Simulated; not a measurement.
`N[Si](N)([SiH3])Cl` + `OC[TeH]` → `[SiH3]OC[TeH]` + `N[SiH](N)Cl`  (cleavage of the Si–Si bond)

Isolated molecules relaxed with PBE0-D4/def2-TZVP; ΔE leaves out vibrations. CBS: MP2 limit from def2 TZ/QZ plus the TZ coupled-cluster correction, frozen cores. Functionals use def2-TZVPP. def2 core potentials past Kr. For Te outer-core shells are correlated without core-valence functions, which leaves a few kJ/mol of doubt a bond. One conformer a species, not always the lowest.

Question: Is it downhill or uphill in electronic energy at CCSD(T)/CBS, and by how much? (Estimate.)

Answer: The calculation gave: Downhill: ΔE = -0.95 eV.

Question: What do these levels give: r2SCAN-D4, PBE0-D4, ωB97X-V, ωB97M-V, B2PLYP, HF/def2-TZVPP, MP2/def2-TZVPP, CCSD(T)/def2-TZVPP, HF/def2-QZVPP, MP2/def2-QZVPP, MP2/CBS(def2), CCSD/CBS(def2)? (An estimate is asked.)

Answer: the program gave: r2SCAN-D4 -0.86, PBE0-D4 -0.75, ωB97X-V -0.92, ωB97M-V -0.97, B2PLYP -0.99, HF/def2-TZVPP -1.17, MP2/def2-TZVPP -1.04, CCSD(T)/def2-TZVPP -0.96, HF/def2-QZVPP -1.19, MP2/def2-QZVPP -1.04, MP2/CBS(def2) -1.03, CCSD/CBS(def2) -0.98 eV.

Largest T1 diagnostic among the species: 0.012.

In def2-TZVPP, CCSD(T) changes the Hartree–Fock value by +0.22 eV (the triples alone add +0.03 eV) and MP2 changes it by +0.13 eV. From PBE to PBE0 (25 % exact exchange), in def2-TZVPP and without D4, ΔE moves by −0.09 eV.

Wall times of runs on species here (7 to 12 atoms): PBE0-D4/def2-TZVPP single point (4 runs), 2.3 to 5.5 s each; B97M-V/def2-TZVPP single point (3 runs), 8.5 to 13 s each; MP2/def2-QZVPP single point (4 runs), 13 to 31 s each; CCSD(T)/def2-TZVPP single point (4 runs), 60 s to 4.6 min each. They ran on 2 to 4 threads of Arm Neoverse V1 (where recorded). Some hosts were shared with other jobs. The program was a development build.
